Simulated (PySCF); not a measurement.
Species: `CC(C)(C)C1=COC([SiH3])=C1`. The columns A, B, C and D hold Mulliken, IAO, Hirshfeld and ESP-fitted charges (e) of one PBE0/pcSseg-1 density (PySCF), in a shuffled order. Coordinates in Å (GFN2-xTB); the density's dipole moment is (-1.19, -0.04, 0.42) D.

```tsv
atom	x	y	z	A	B	C	D
C1	-1.904	1.196	0.428	-0.411	-0.119	-0.126	-0.586
C2	-1.389	-0.182	-0.007	+0.055	+0.029	-0.583	+0.610
C3	-2.170	-0.647	-1.237	-0.416	-0.118	-0.154	-0.524
C4	-1.591	-1.189	1.133	-0.411	-0.119	-0.128	-0.583
C5	0.079	-0.079	-0.313	-0.060	-0.025	-0.093	-0.076
C6	0.729	-0.323	-1.488	-0.010	+0.004	+0.206	-0.079
O7	2.050	-0.117	-1.365	-0.230	-0.067	-0.379	-0.172
C8	2.288	0.269	-0.088	-0.128	-0.049	-0.041	+0.096
Si9	4.057	0.639	0.393	+0.617	+0.310	+0.554	+0.295
C10	1.102	0.306	0.593	-0.214	-0.085	-0.121	-0.365
H11	-1.376	1.543	1.312	+0.135	+0.037	+0.108	+0.149
H12	-2.966	1.146	0.658	+0.134	+0.039	+0.106	+0.143
H13	-1.756	1.924	-0.367	+0.141	+0.037	+0.111	+0.140
H14	-3.229	-0.719	-0.999	+0.138	+0.041	+0.113	+0.140
H15	-1.824	-1.625	-1.565	+0.137	+0.038	+0.115	+0.115
H16	-2.050	0.058	-2.057	+0.136	+0.038	+0.115	+0.116
H17	-1.062	-0.870	2.028	+0.135	+0.037	+0.108	+0.147
H18	-2.648	-1.281	1.371	+0.134	+0.039	+0.106	+0.143
H19	-1.214	-2.168	0.843	+0.141	+0.037	+0.111	+0.140
H20	0.379	-0.637	-2.451	+0.168	+0.059	+0.083	+0.168
H21	4.898	-0.517	0.077	-0.116	-0.074	-0.085	-0.070
H22	4.064	0.904	1.832	-0.117	-0.072	-0.100	-0.072
H23	4.535	1.810	-0.345	-0.118	-0.075	-0.085	-0.071
H24	0.985	0.578	1.622	+0.158	+0.054	+0.058	+0.197
```

**Question.** Which column most likely holds the ESP-fitted charges?

**Answer.** D. Σ q r misses the density's dipole by 0.02 D (D), 0.85 D (C), 0.93 D (B), 0.94 D (A). Charges fitted to the outside potential are the only set here that is tied to the molecule's multipoles.

**Question.** And the Hirshfeld charges?

**Answer.** B. The mean sizes are 0.067 e (B), 0.158 e (C), 0.186 e (A), 0.216 e (D), and Hirshfeld charges are commonly the smallest of these schemes.

As computed, A = IAO, B = Hirshfeld, C = Mulliken, D = ESP-fitted. Hydrogens on carbon: IAO +0.13 to +0.17, Hirshfeld +0.04 to +0.06, Mulliken +0.06 to +0.12, ESP-fitted +0.12 to +0.20 e.

The Hirshfeld scheme divides the density at each point in proportion to the densities of the neutral, spherically averaged free atoms. The IAO scheme counts the electrons in orthogonalised intrinsic atomic orbitals, a minimal basis polarised so that it spans the occupied orbitals exactly.

Isolated species at its GFN2-xTB geometry, gas phase.

The run behind these numbers computed NMR shieldings as well. On one thread, Arm Neoverse N1 (aarch64), no GPU (shared host), this took 2.1 min (with the writing of density and orbital grids) and 1.2 GiB of memory at its peak.

The values belong to the conformer `[CH3:1][C:2]([CH3:3])([CH3:4])[c:5]1[cH:6][o:7][c:8]([SiH3:9])[cH:10]1`: C1–C2–C5–C6 -119°.
